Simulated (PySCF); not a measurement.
Here is a job for PySCF.
```python
from pyscf import gto, scf, dft
from pyscf.hessian import thermo

mol = gto.M(
    atom='''
O     1.25655411    0.37231502    0.00676186
C     0.01028585    0.47934308    0.00346020
H    -0.50600327    1.48219493    0.00894446
C    -0.98426391   -0.72071588   -0.00836391
H    -0.44057633   -1.67671908   -0.01342387
H    -1.63390140   -0.67425223    0.88135287
H    -1.62808353   -0.66150699   -0.90154604
''',
    basis='sto-3g',
    verbose=3,
)

mf = dft.RKS(mol)
mf.xc = 'b3lyp'
mf.kernel()
hess = mf.Hessian().kernel()
freq = thermo.harmonic_analysis(mf.mol, hess)
print('frequencies / cm-1', freq['freq_wavenumber'].round(1))
th = thermo.thermo(mf, freq['freq_au'], 298.15, 101325)
thermo.dump_thermo(mf.mol, th)
```

Task: Estimate the number of basis functions that PySCF with B3LYP/STO-3G, frequencies returns for this input.

Result: 19

Task: Estimate the dipole moment that B3LYP/STO-3G, frequencies returns for this input.

Result: 1.62 D

Task: Predict the nuclear repulsion energy from B3LYP/STO-3G, frequencies.

Result: 67.6595 Eh

Task: What harmonic frequencies (imaginary ones negative) does B3LYP/STO-3G, frequencies give?

Result: 151, 495, 798, 938, 1145, 1167, 1479, 1532, 1658, 1658, 1852, 3165, 3298, 3456, 3490 cm⁻¹

Task: What Mulliken (on the basis functions themselves) charges in atom order does B3LYP/STO-3G, frequencies give?

Result: O1 -0.17, C2 0.09, H3 0.06, C4 -0.24, H5 0.09, H6 0.09, H7 0.09
